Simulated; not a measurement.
`CB[SiH3]` + `BNC` → `BN(C)BC` + SiH₄  (cleavage of the B–Si bond)

Program: an electronic-structure code. Geometries: PBE0-D4/def2-TZVP. ΔE: electronic, gas phase. CCSD(T)/CBS is the MP2 limit (def2-TZVPP, def2-QZVPP) plus CCSD(T) − MP2 in def2-TZVPP, frozen cores. This one scheme is used for every species. Functionals use def2-TZVPP. B3LYP here is the variant with VWN-RPA as its local correlation; programs differ in this. Each species was taken in one conformer, which may not be the lowest.

`CB[SiH3]`:

Cartesian coordinates in Å:
```
C 0.099 -0.401 -1.525
B 0.594 0.288 -0.227
Si -0.412 0.277 1.523
H 0.597 -1.388 -1.482
H 0.450 0.059 -2.451
H -0.971 -0.607 -1.582
H 1.664 0.834 -0.239
H 0.464 -0.133 2.659
H -1.617 -0.601 1.525
H -0.868 1.672 1.799
```

`BNC`:

```xyz
9

B    -0.865    1.105   -0.118
N    -0.214    0.040    0.478
C     0.747   -0.844   -0.138
H    -0.634    1.356   -1.267
H    -1.639    1.746    0.532
H    -0.406   -0.174    1.444
H     0.894   -0.542   -1.174
H     1.715   -0.804    0.372
H     0.402   -1.883   -0.129
```

`BN(C)BC`:

Cartesian coordinates in Å:
```
B -0.992 -1.661 0.759
N -0.447 -0.487 0.190
C -1.306 0.420 -0.568
B 0.945 -0.187 0.353
C 1.644 1.076 -0.241
H -2.158 -1.898 0.611
H -0.280 -2.393 1.377
H -0.946 0.537 -1.593
H -2.321 0.024 -0.602
H -1.337 1.409 -0.107
H 1.587 -0.979 0.981
H 2.212 1.590 0.542
H 0.998 1.803 -0.735
H 2.401 0.748 -0.966
```

SiH₄:

Cartesian coordinates in Å:
```
Si 0.000 0.000 0.000
H 0.040 -1.398 0.499
H 1.376 0.557 -0.022
H -0.852 0.821 0.896
H -0.563 0.020 -1.373
```

| level | ΔE (kcal/mol) | difference from CCSD(T)/CBS |
| --- | --- | --- |
| PBE-D4 | -24.5 | 3.9 |
| B2PLYP | -28.2 | 0.2 |
| PBE | -23.7 | 4.7 |
| B3LYP | -26.4 | 2.0 |
| MP2/def2-TZVPP | -30.7 | -2.3 |
| SCS-MP2/def2-TZVPP | -30.3 | -1.9 |
| CCSD/def2-TZVPP | -28.5 | -0.1 |
| CCSD(T)/def2-TZVPP | -28.7 | -0.3 |
| MP2/def2-QZVPP | -30.6 | -2.2 |
| HF/CBS(def2) | -29.3 | -0.9 |
| CCSD(T)/CBS | -28.4 | 0 |

Largest T1 diagnostic among the species: 0.012.

From PBE to PBE0 (25 % exact exchange), in def2-TZVPP and without D4, ΔE moves by −1.4 kcal/mol. The D4 term adds −1.3 kcal/mol with B3LYP and −0.7 kcal/mol with PBE0; it sums over pairs of atoms, weighted by their polarisabilities, and B3LYP, whose exchange is more repulsive, gets the larger term.

CCSD(T)/CBS has its own doubt, a few kJ/mol and more with outer-core shells, so smaller differences from it don't rank the levels.

Wall-clock times of runs on species here (5 to 14 atoms): PBE-D4/def2-TZVPP single point (4 runs), 0.6 to 3 s each; PBE0-D4/def2-TZVPP single point (4 runs), 0.45 to 3.1 s each; PBE0-D4/def2-TZVP relaxation (4 runs), 2 to 22 s each; MP2/def2-QZVPP single point (3 runs), 4.6 to 29 s each; PBE0-D4/def2-TZVP vibrational analysis (3 runs), 9 s to 1.8 min each; CCSD(T)/def2-TZVPP single point (4 runs), 1 s to 3.3 min each. They ran on 2 to 4 threads of Arm Neoverse V1 or Arm Neoverse V2 (where recorded). Some hosts were shared, so the times are rough. The program was a development build.
